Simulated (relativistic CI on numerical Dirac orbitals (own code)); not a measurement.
**One change at a time: Sg⁷⁰⁺**

Base calculation: Dirac-Coulomb-Breit CI, separate exchange-only KLI orbitals for each configuration, QED by a radiative potential, unscaled Slater integrals.

Configurations in the expansion (outside the closed core [Ar] 3d10): 4s2 4p6, 4s2 4p5 4d, 4s2 4p5 4f, 4s 4p6 4d, 4s 4p6 4f, 4s2 4p5 5s, 4p6 4d 4f, 4s2 4p5 5p, 4s2 4p5 5d, 4s 4p6 5s, 4s2 4p5 5f, 4s2 4p5 5g, 4s 4p6 5p, 4p6 4f 5s, 4s 4p6 5d, 4s2 4p5 6s, 4s 4p6 5f, 4s2 4p5 6p, 4s 4p6 5g, 4s2 4p5 6d, 4s2 4p5 6f, 4p6 4d2, 4p5 4d3, 4p5 4d2 4f, 4p5 4d2 5s, 4p5 4d2 5p, 4p6 4f2, 4p5 4d 4f2, 4p5 4f3, 4p5 4f2 5s, 4p5 4f2 5p, 4p6 4d 5s, 4p5 4d 4f 5s, 4p5 4d 5s2, 4p5 4d 5s 5p. Double excitations out of closed p, d and f shells are left out; levels of such configurations are missing from the list, as are those of other unlisted configurations, and high levels can miss mixing partners. These lack a partner that the ground configuration has and come out too high: 4s2 4p5 5d, 4s2 4p5 5f, 4s2 4p5 5g, 4s2 4p5 6s, 4s2 4p5 6p.

Variants: (1) valence Slater integrals scaled by 0.9; (2) QED terms removed; (3) non-relativistic limit. Shifts of the energy above 4s2 4p6 1S_0, in eV, for the lowest level and the first level of each name with at least 55 % of one term (blank where a level changes its place among those of its configuration and J or its character, or is not in the variant):

```tsv
Level	Base	Δ(1)	Δ(2)	Δ(3)
4s2 4p6 1S_0	0.00	0.00	0.00	0.00
4s2 4p5 4d 3P°_0	267.95	+1.62	+1.34	-24.50
4s2 4p5 4d 3P°_1	278.32	+0.72	+1.34	-34.87
4s2 4p5 4d 3F°_4	399.92	+0.81	+1.10	-150.46
4s2 4p5 4d 3D°_3	413.05	-0.50	+1.10	-150.64
4s2 4p5 4d 1P°_1	442.69	-3.44	+1.11	
4s2 4p5 4f 3D_1	722.66	+1.31	+1.44	-151.85
4s2 4p5 4f 3G_5	767.37	+0.53	+1.30	-195.53
4s2 4p5 4f 3F_4	778.91	-0.61	+1.30	
4s2 4p5 4f 1D_2	779.53	-0.75	+1.31	
4s2 4p5 4d 3F°_2	947.28	+0.80	+1.43	
4s 4p6 4d 3D_1	1170.63	+0.31	+6.44	-751.19
4s 4p6 4d 3D_2	1176.62	-0.16	+6.43	-757.18
4s 4p6 4d 3D_3	1293.75	+0.82	+6.13	-874.31
```

At this charge energies of transitions that change n are usually good to better than 1 %, and those within a shell (Δn = 0) to a few per cent.

Ionisation energy from the two ground configurations alone: base 5405.23 eV; QED terms removed 5406.43 eV. The NIST ASD value (theoretical) is 5410 eV.

LS names give the leading component of a level, which can be under half, so a name can repeat, a term be missing and a line seem to break the LS rules.

Timing: 4 timed runs behind this took 1.8 to 4.6 s of wall time each, on one thread of Arm Neoverse V1. The hosts were shared with other jobs, which can slow a run.
